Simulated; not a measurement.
Species: Ho4+. Configuration: [Xe] 4f9. Method: scalar-relativistic Kohn-Sham, XLYP, spin-polarised, spherical densities, point nucleus; open shells are filled with parallel spins first (spin-orbit coupling, left out, can overturn this in heavy ions); computed with a radial shooting solver on a logarithmic mesh with Libxc functionals.

Unscreened Slater integrals over Kohn-Sham orbitals (hartree). They are taken over the spin-up orbitals. Empty in this configuration: 5d.

integral      value
F0(4f,4f)    1.2528
F2(4f,4f)   0.59899
F4(4f,4f)   0.37648
F6(4f,4f)   0.27103
F0(4f,5p)   0.77599
F2(4f,5p)   0.26343
G2(4f,5p)   0.12750
G4(4f,5p)   0.10088
F0(4f,5s)   0.86447
G3(4f,5s)   0.15196
F0(4f,5d)   0.60008
F2(4f,5d)   0.15521
F4(4f,5d)  0.076217
G1(4f,5d)  0.067268
G3(4f,5d)  0.057121
G5(4f,5d)  0.044189
F0(5p,5p)   0.64344
F2(5p,5p)   0.34835
F0(5p,5s)   0.68454
G1(5p,5s)   0.45993
F0(5p,5d)   0.53693
F2(5p,5d)   0.26709
G1(5p,5d)   0.31745
G3(5p,5d)   0.19725
F0(5s,5s)   0.73743
F0(5s,5d)   0.55755
G2(5s,5d)   0.20614
F0(5d,5d)   0.47414
F2(5d,5d)   0.25141
F4(5d,5d)   0.16780

Derived for the open shells (J is the average intra-shell exchange parameter used in DFT+U). 4f: F4/F2 = 0.629, F6/F2 = 0.452, J = (286 F2 + 195 F4 + 250 F6)/6435 = 0.04856 hartree.

The calculation behind this needed 0.28 s of wall time on one thread (processor not recorded).
